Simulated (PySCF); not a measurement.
## Curvature of the energy in the electron number along the 6p block, charge +2

Calculated with PySCF 2.14, in def2-SVP with the def2 core potential (60 electrons), ECP: one orbital is emptied in steps, and each cell gives the departure of E from the straight line at half an electron, in eV (from a cubic fit). The exact functional gives zero.

```csv
species,orbital,LDA,PBE,r2SCAN,PBE0,BHandHLYP,LC-wPBE,wB97X,UHF
Tl²⁺,6s alpha,-1.14,-1.14,-1.03,-0.84,-0.57,-0.14,-0.21,0.05
Pb²⁺,6s beta,-1.20,-1.19,-1.07,-0.87,-0.58,-0.16,-0.27,0.07
Po²⁺,6p alpha,-1.11,-1.08,-0.99,-0.78,-0.53,-0.11,-0.21,0.08
At²⁺,6p alpha,-1.17,-1.14,-1.06,-0.83,-0.55,-0.14,-0.23,0.10
Rn²⁺,6p beta,-1.16,-1.12,-1.00,-0.81,-0.54,-0.11,-0.30,0.15
```

**Question.** Estimate the missing row, Bi²⁺.

**Answer.** The calculation gives LDA -1.04; PBE -1.01; r2SCAN -0.92; PBE0 -0.74; BHandHLYP -0.51; LC-wPBE -0.08; wB97X -0.19; UHF 0.06.

**Question.** How does the mean departure depend on the functional?

**Answer.** LDA -1.14 eV; PBE -1.11 eV; r2SCAN -1.01 eV; PBE0 -0.81 eV; BHandHLYP -0.55 eV; LC-wPBE -0.12 eV; wB97X -0.24 eV; UHF 0.09 eV. Semilocal functionals are convex (delocalisation error), Hartree-Fock is concave or straight, and exact exchange removes curvature roughly in proportion to its share, so among the functionals the range-separated hybrids usually come closest to zero.

No spin-orbit coupling is included.

Cost: 48 timed runs behind this needed 0.05 to 9.7 s of wall time each (median 2 s), on one thread of Arm Neoverse V2 or Intel Xeon Platinum 8488C. The hosts were shared with other jobs.
